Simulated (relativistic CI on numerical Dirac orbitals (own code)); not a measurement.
# Ac⁹⁺: q coefficients and field-shift factors

Method of calculation: Dirac-Coulomb-Breit CI, orbitals from a KLI potential per configuration, derivatives by finite differences, unscaled Slater integrals, QED left out (own radial code, finite nucleus).

CI space (outside the closed core [Xe] 4f14 5d10): 6s², 6s6p, 6p², 6s6d, 5f², 6s5f, 5f6p, 6d². Levels of other configurations are missing.

With x = (α/α₀)² − 1 an excitation energy changes as ω = ω₀ + qx; K = 2q/ω₀ is the relative enhancement. Terms are leading LS components, so labels can repeat. The field-shift factor is F = δν/δ⟨r²⟩ for the transition from the lowest level.

Lowest level 6s² ¹S0.

```
    Level  ω₀ (cm⁻¹)  q (cm⁻¹)  F (GHz/fm²)
6s6p ³P°0     125863     30890         -428
6s6p ³P°1     139156     39960         -433
6s6p ³P°2     207474    145700         -479
6s6p ¹P°1     247691    133600         -453
  6p² ³P0     304291     75580         -870
6s5f ³F°2     307971    182000         -480
6s5f ³F°3     309396    182900         -480
6s5f ³F°4     311959    184600         -478
6s5f ¹F°3     324085    187500         -489
  6p² ³P1     370257    180500         -916
  6p² ¹D2     370265    179300         -876
 6s6d ³D2     428888    172900         -570
 6s6d ³D1     429577    151600         -472
```

At this charge transitions that keep the count of f electrons are usually good to a few per cent. Levels and lines within the n = 5 or 6 shells can be off by up to 10 % or somewhat more, and those that change n by about 2 %, since core polarisation is missing. Levels that differ in their count of f electrons can be misplaced by several ten thousand cm⁻¹, since the correlation energy of f electrons is missing or only estimated; rates across such gaps can be off by orders of magnitude.

Task: Which transition from the lowest level has the largest |K|?

Result: 6s6p ³P°2 at 207474 cm⁻¹, K = 1.4.
